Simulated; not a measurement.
Results of a calculation; reference values are marked as such.
All-electron atom: the nobelium ion No2+ in [Rn] 5f12.5 7s1.5 (fractional occupations, a model configuration).

Code: a radial shooting solver on a logarithmic mesh with Libxc functionals. Model: scalar-relativistic Kohn-Sham, r2SCAN, spin-polarised, spherical densities, finite nucleus; open shells are filled with parallel spins first (spin-orbit coupling, left out, can overturn this in heavy ions); meta-GGA in the generalised Kohn-Sham scheme; Fermi nuclear charge, rms radius 5.9 fm (estimated from 0.836 A^(1/3) + 0.57 fm).

Energy parts (hartree):
part                       energy
total                 -36544.9121
kinetic                45166.1318
electron-nucleus      -94453.9739
Hartree                13313.5074
exchange-correlation    -570.5772

Orbitals (lengths in bohr, moments of r in powers of bohr; <r^-3> diverges for s and p1/2; r(max) is where P^2 peaks):
| orbital | occ. | eigenvalue (hartree) | <r^-3> | r(max) |
|---|---|---|---|---|
| 1s up | 1 | -5516.881 | - | 0.006631 |
| 1s down | 1 | -5516.881 | - | 0.006631 |
| 2s up | 1 | -1077.123 | - | 0.04083 |
| 2s down | 1 | -1077.123 | - | 0.04083 |
| 2p up | 3 | -857.5044 | 74760 | 0.03612 |
| 2p down | 3 | -857.5041 | 74760 | 0.03612 |
| 3s up | 1 | -281.8767 | - | 0.1165 |
| 3s down | 1 | -281.8635 | - | 0.1165 |
| 3p up | 3 | -222.1447 | 18940 | 0.1220 |
| 3p down | 3 | -222.1304 | 18940 | 0.1220 |
| 3d up | 5 | -178.3090 | 1884 | 0.1005 |
| 3d down | 5 | -178.2979 | 1884 | 0.1005 |
| 4s up | 1 | -76.89630 | - | 0.2584 |
| 4s down | 1 | -76.89014 | - | 0.2584 |
| 4p up | 3 | -57.42532 | 5261 | 0.2812 |
| 4p down | 3 | -57.42169 | 5259 | 0.2813 |
| 4d up | 5 | -40.63437 | 487.1 | 0.2837 |
| 4d down | 5 | -40.62952 | 487.0 | 0.2838 |
| 4f up | 7 | -23.90375 | 112.6 | 0.2425 |
| 4f down | 7 | -23.89288 | 112.6 | 0.2425 |
| 5s up | 1 | -18.56544 | - | 0.5250 |
| 5s down | 1 | -18.53179 | - | 0.5247 |
| 5p up | 3 | -12.32757 | 1361 | 0.5890 |
| 5p down | 3 | -12.28189 | 1365 | 0.5886 |
| 5d up | 5 | -6.50630 | 107.4 | 0.6540 |
| 5d down | 5 | -6.45364 | 107.7 | 0.6534 |
| 6s up | 1 | -3.30623 | - | 1.092 |
| 6s down | 1 | -3.26978 | - | 1.093 |
| 6p up | 3 | -1.81135 | 217.6 | 1.324 |
| 6p down | 3 | -1.78805 | 214.9 | 1.328 |
| 5f up | 7 | -1.17408 | 14.25 | 0.7763 |
| 5f down | 5.5 | -1.12549 | 14.16 | 0.7766 |
| 7s up | 1 | -0.70770 | - | 2.692 |
| 7s down | 0.5 | -0.67257 | - | 2.707 |

The highest occupied level is 7s down at -18.301 eV. Spin moment in Bohr magnetons: 2. Summed over all electrons, <r^2> = 60.64 bohr^2, which gives a Langevin (diamagnetic) susceptibility term of -48 x 10^-6 cm^3/mol.

The run behind this took 0.28 s of wall time on one thread (processor not recorded).
